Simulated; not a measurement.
Harmonic frequencies (cm⁻¹) at PBE0-D4/def2-TZVP from the program: 158, 184, 416, 423, 569, 596, 663, 738, 834, 942, 964, 1023, 2183, 2184, 3602.

Which molecule is it?
A. `FC1C=N1`
B. `N#CC[SeH]`
C. `[F][Al]1[NH][SiH2]1`
D. `SB[SiH2][SeH]`

C.

Wall times of runs on species here: PBE0-D4/def2-TZVP vibrational analysis (4 runs), 44 s to 1.9 min each. They ran on 2 to 4 threads of various Arm Neoverse and Intel Xeon processors. Shared hosts; development build.
